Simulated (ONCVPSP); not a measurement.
# Np (Z = 93): variants of one ONCV potential

Base potential:

Np (Z = 93), optimised norm-conserving Vanderbilt (ONCV), made with ONCVPSP 4.0.1 (PBEsol, fully relativistic). Core [Xe] 4f14 5d10, reference 5f4 6s2 6p6 6d1 7s2. Waves: 6s+7s: rc 2.10 bohr, ncon 4, nbas 8, qcut 6 1/bohr, 2 projectors; 6p: rc 2.45 bohr, ncon 3, nbas 6, qcut 6.7 1/bohr, 1 projector; 6d: rc 2.85 bohr, ncon 4, nbas 8, qcut 3.5 1/bohr, 2 projectors, debl 0.7 Ha; 5f: rc 1.80 bohr, ncon 4, nbas 9, qcut 8 1/bohr, 1 projector. Local part: polynomial inside 1.30 bohr (lpopt 5, dvloc0 3 Ha). Core correction: none.

Open shells are filled in proportion to 2j + 1.

All-electron outer shells of the reference configuration (PBEsol, scalar-relativistic, ld1.x):

```csv
shell,level (eV),outermost node (bohr),outermost maximum (bohr)
5d,-104.61,0.42,0.78
6s,-50.01,0.76,1.32
6p,-24.01,0.87,1.58
7s,-4.34,1.71,3.42
5f,-4.29,0.43,1.02
6d,-2.29,1.05,2.35
```

Cutoffs, loose and tight: the cutoffs (Ha) at which the residual kinetic energy of the hardest occupied pseudo-wave falls to 1 and 0.1 mHa per electron. They do not see the model core or the augmentation charge, which bear on the density cutoff. Test errors are all-electron minus pseudo excitation energies from the reference, over the configurations 5f4 6s2 6p6 6d1 7s1; 5f4 6s2 6p6 6d1 7s0; 5f4 6s2 6p6 6d0 7s0; 5f3 6s2 6p6 6d2 7s1. A dash means not determined; rows that change the core or the reference have their own tests. The largest error is taken over the tests solved by every variant that gives reliable tests at all: 5f3 6s2 6p6 6d2 7s1; 5f4 6s2 6p6 6d1 7s0; 5f4 6s2 6p6 6d1 7s1.

A true bound ghost makes a file unfit for plane-wave use even where its test errors are small: the radial tests pick states by their node count and pass the ghost by.

```csv
change,outcome,"cutoff, loose","cutoff, tight",bound ghosts,GHOST(+) flags above zero,largest test error (meV)
base,generated,30 Ha,58 Ha,"s, p3/2",d5/2,+186
s: rc 1.42,"failed: ERROR pspot: first pseudo wave function has node, program will stop",–,–,–,–,–
s: rc 1.64,"failed: ERROR pspot: first pseudo wave function has node, program will stop",–,–,–,–,–
s: rc 1.96,"failed: ERROR pspot: first pseudo wave function has node, program will stop",–,–,–,–,–
s: rc 2.12,generated,30 Ha,58 Ha,"s, p3/2",d5/2,+186
s: rc 2.3,generated,30 Ha,58 Ha,"s, p3/2",d5/2,+184
s: rc 2.6,generated,30 Ha,58 Ha,"s, p3/2",d5/2,+178
s: rc 2.82,generated,30 Ha,58 Ha,"s, p3/2",d5/2,+173
s: rc 3.04,generated,30 Ha,58 Ha,"s, p3/2",d5/2,+170
```

Reading the sweep of the s radius (base included, trends over the rows without a ghost): Bound ghosts are found at 2.1, 2.12, 2.3, 2.6, 2.82, 3.04 bohr. Every judged row has one, so this setting neither creates nor removes them. The generation fails at 1.42, 1.64, 1.96 bohr.

Run times: 9 timed runs behind this (3 unconverged or failed) lasted 0.37 to 9.9 s of wall time each (median 8.5 s), on one thread (processor not recorded).
